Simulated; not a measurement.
Isolated molecules relaxed with PBE0-D4/def2-TZVP; ΔE leaves out vibrations. CBS: MP2 limit from def2 TZ/QZ plus the TZ coupled-cluster correction, frozen cores. This one scheme is used for every species. DFT in def2-TZVPP. B3LYP here is the variant with VWN-RPA as its local correlation; programs differ in this. One conformer a species, not always the lowest.

Reaction (substitution at a C–B bond): `CBCC#CC` + H–F → `CC#CCF` + `BC`

`CBCC#CC`:

```xyz
15

C    -1.077   -1.665   -0.902
B    -1.263   -0.699    0.309
C    -0.305   -0.743    1.561
C     0.489    0.293    0.921
C     0.982    1.137    0.211
C     1.618    2.157   -0.597
H    -1.826   -2.462   -0.784
H    -0.098   -2.150   -0.942
H    -1.288   -1.201   -1.868
H    -2.154    0.103    0.328
H    -0.721   -0.401    2.508
H     0.268   -1.662    1.698
H     0.979    3.038   -0.690
H     2.565    2.473   -0.150
H     1.831    1.784   -1.602
```

H–F:

Cartesian coordinates in Å:
```
F -0.023 0.425 0.175
H 0.023 -0.425 -0.175
```

`CC#CCF`:

Cartesian coordinates in Å:
```
C 0.377 1.213 1.624
C 0.113 0.343 0.496
C -0.106 -0.370 -0.446
C -0.369 -1.245 -1.572
F -0.567 -0.527 -2.739
H -0.411 1.133 2.376
H 0.427 2.255 1.297
H 1.330 0.964 2.098
H -1.269 -1.842 -1.394
H 0.474 -1.923 -1.739
```

`BC`:

Cartesian coordinates in Å:
```
B -0.067 0.863 0.155
C 0.017 -0.645 -0.188
H 0.837 1.605 -0.107
H -1.008 1.308 0.749
H 0.666 -0.895 -1.029
H 0.500 -1.082 0.704
H -0.944 -1.154 -0.284
```

```
             level  ΔE (kJ/mol)  difference from CCSD(T)/CBS
            PBE-D4        107.9                         -2.5
         r2SCAN-D4        105.1                         -5.3
           PBE0-D4        109.0                         -1.4
          B3LYP-D4         94.2                        -16.2
            B2PLYP         94.2                        -16.2
               PBE        100.4                        -10.0
             B3LYP         82.5                        -27.9
     HF/def2-TZVPP         63.5                        -46.9
    MP2/def2-TZVPP        121.0                         10.6
SCS-MP2/def2-TZVPP        103.7                         -6.7
   CCSD/def2-TZVPP         99.7                        -10.7
     HF/def2-QZVPP         64.0                        -46.4
    MP2/def2-QZVPP        124.0                         13.6
SCS-MP2/def2-QZVPP        106.7                         -3.7
      HF/CBS(def2)         64.0                        -46.4
     MP2/CBS(def2)        125.9                         15.5
       CCSD(T)/CBS        110.4                            0
```

Largest T1 diagnostic among the species: 0.011.

In def2-TZVPP, CCSD(T) changes the Hartree–Fock value by +42.0 kJ/mol (the triples alone add +5.8 kJ/mol) and MP2 changes it by +57.4 kJ/mol. The D4 term adds +11.7 kJ/mol with B3LYP and +6.7 kJ/mol with PBE0; it sums over pairs of atoms, weighted by their polarisabilities, and B3LYP, whose exchange is more repulsive, gets the larger term.

CCSD(T)/CBS has its own doubt, a few kJ/mol and more with outer-core shells, so smaller differences from it don't rank the levels.

Wall-clock times of runs on species here (2 to 15 atoms): PBE0-D4/def2-TZVPP single point (4 runs), 0.15 to 2.7 s each on 2 to 4 threads; r2SCAN-D4/def2-TZVPP single point (4 runs), 0.5 to 3.8 s each on 2 to 4 threads; B3LYP-D4/def2-TZVPP single point (4 runs), 0.25 to 4.4 s each on 2 to 4 threads; PBE0-D4/def2-TZVP relaxation (4 runs), 0.76 to 40 s each on 2 to 4 threads; PBE0-D4/def2-TZVP vibrational analysis (3 runs), 1.2 s to 4.5 min each on 2 threads; CCSD(T)/def2-TZVPP single point (4 runs), 0.25 s to 9.3 min each on 2 to 4 threads. The processor was Intel Xeon Platinum 8488C (where recorded). Some hosts were shared with other jobs. The program was a development build.
